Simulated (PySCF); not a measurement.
Method: PySCF with PBE-D3(BJ)/def2-TZVP // B3LYP-D3(BJ)/def2-TZVP. Isolated molecules, 0 K electronic values unless said otherwise. One relaxed conformer stands for a flexible species; it need not be the lowest. Excitations are Tamm–Dancoff values on a coarser integration grid. The basis has no diffuse functions, so Rydberg states are missing or too high.

Reference species (SMILES): `[SiH2]=[Si]1CO1` (neutral, multiplicity 1).

```json
{
 "HOMO": "-5.70 eV",
 "S1–T1 gap (TDA)": "2.03 eV",
 "T1 excitation (TDA)": "1.77 eV",
 "LUMO": "-3.22 eV"
}
```

Changed species: `O=C[SiH]=[SiH2]` (O–C–Si–Si torsion 21°).

Predict the effect on the HOMO, S1–T1 gap (TDA), T1 excitation (TDA) and LUMO.

the HOMO rises by 0.17 eV, to -5.53 eV; the S1–T1 gap (TDA) falls by 1.07 eV, to 0.96 eV; the T1 excitation (TDA) falls by 0.36 eV, to 1.41 eV; the LUMO drops by 0.34 eV, to -3.56 eV.
